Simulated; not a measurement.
Reactions of C₂H₆BI, SMILES `BCCI`.

Isolated molecules relaxed with PBE0-D4/def2-TZVP; ΔE leaves out vibrations. CCSD(T)/CBS is the MP2 limit (def2-TZVPP, def2-QZVPP) plus CCSD(T) − MP2 in def2-TZVPP, frozen cores. This one scheme is used for every species. DFT in def2-TZVPP. B3LYP here is the variant with VWN-RPA as its local correlation; programs differ in this. Triplets are unrestricted, without spin–orbit coupling. Elements past krypton have def2 core potentials. For I, Te outer-core shells are correlated without core-valence functions, which leaves a few kJ/mol of doubt a bond. One conformer a species, not always the lowest. Close contacts that the SMILES don't draw, and that count in the energies: I···B 2.50 Å in `BCI`.

| reaction | r2SCAN-D4 (eV) | B3LYP-D4 (eV) | PBE0-D4 (eV) | ωB97M-V (eV) |
| --- | --- | --- | --- | --- |
| `BCCI` + CH₃OH → `BCOC` + `CI` | 0.37 | 0.35 | 0.40 | 0.37 |
| `BCCI` + HCl → `ClCCI` + BH₃ | 0.72 | 0.66 | 0.72 | 0.70 |
| `BCCI` + HI → `ICCI` + BH₃ | 0.53 | 0.46 | 0.53 | 0.54 |
| `BCCI` + `SBS` → `BSBS` + `CCI` | -0.82 | -0.80 | -0.81 | -0.78 |
| `BCCI` + `N=CO` → `BN=CO` + `CCI` | -1.20 | -1.22 | -1.17 | -1.11 |
| `BCCI` + H₂Te → `[TeH]CI` + `BC` | 0.04 | 0.01 | 0.05 | 0.06 |
| `BCCI` → `BCI` + `[CH2]` (triplet) | 3.97 | 4.18 | 4.18 | 4.27 |
| `BCCI` + `B1N[SiH2]1` → `BN1B[SiH2]1` + `CCI` | -0.90 | -0.97 | -0.90 | -0.91 |
| `BCCI` + `F[SiH](F)F` → `B[Si](F)(F)F` + `CCI` | 0.30 | 0.26 | 0.26 | 0.31 |
| `BCCI` + silanol → `[SiH3]OCI` + `BC` | 0.36 | 0.33 | 0.40 | 0.42 |

(1) Give the CCSD(T)/CBS values in the same order. (Estimate.)

Largest T1 diagnostic: 0.015, for `BN=CO`.

Results:

(1) The calculation gave: 0.46, 0.67, 0.41, -0.82, -1.08, -0.01, 4.22, -0.92, 0.29, 0.48 eV.

Wall times of runs on species here (2 to 11 atoms): PBE0-D4/def2-TZVPP single point (25 runs), 0.2 to 3.6 s each; B97M-V/def2-TZVPP single point (22 runs), 0.7 to 12 s each; MP2/def2-QZVPP single point (15 runs), 4.3 to 28 s each; PBE0-D4/def2-TZVP vibrational analysis (22 runs), 1.5 s to 2.5 min each. They ran on 2 to 4 threads of various AMD EPYC, Arm Neoverse and Intel Xeon processors (where recorded). Some hosts were shared, so the times are rough. The program was a development build.
